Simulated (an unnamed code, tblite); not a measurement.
Isomers of P$_{3}$Se$_{7}$ (doublet), found by a short tight-binding search and relaxed with r2SCAN-D4/def2-SVP in the unnamed code.

The xTB rows come from tblite.

Other spin states weren't relaxed.

A:

Cartesian coordinates in Å:
```
P -1.7796 0.0982 -0.7014
P -0.6230 -1.6303 0.0622
P -0.2256 1.5539 -1.5454
Se 0.6663 -2.0647 -1.6457
Se 1.0956 1.9316 0.3365
Se -0.7391 2.8797 1.3584
Se 0.8898 0.1499 -2.8174
Se 0.7943 -1.1016 1.9571
Se -2.2721 0.9890 1.3407
Se 2.1933 -2.8057 1.6550
```

B:

Cartesian coordinates in Å:
```
P -1.782 1.231 1.613
P -0.729 -1.433 -0.590
P 1.010 -0.242 -1.456
Se 0.332 -1.639 1.488
Se 1.221 -0.422 -3.539
Se 2.611 -1.146 -0.262
Se 0.357 2.113 1.190
Se 0.614 1.989 -1.111
Se -1.243 -0.520 2.927
Se -2.391 0.069 -0.260
```

Question: Estimate which lies lowest at each level, and how far above it the others are (eV).

Answer: 
```json
{"level": "GFN1-xTB", "A": "1.38", "B": "0.00"}
{"level": "GFN2-xTB", "A": "0.00", "B": "0.22"}
{"level": "PBE-D4/def2-SVP", "A": "0.34", "B": "0.00"}
{"level": "r2SCAN-D4/def2-SVP", "A": "0.36", "B": "0.00"}
{"level": "PBE0-D4/def2-SVP", "A": "0.29", "B": "0.00"}
```
Point groups (tolerance 0.1 Å): A not assigned, B not assigned. Lower isomers may exist.
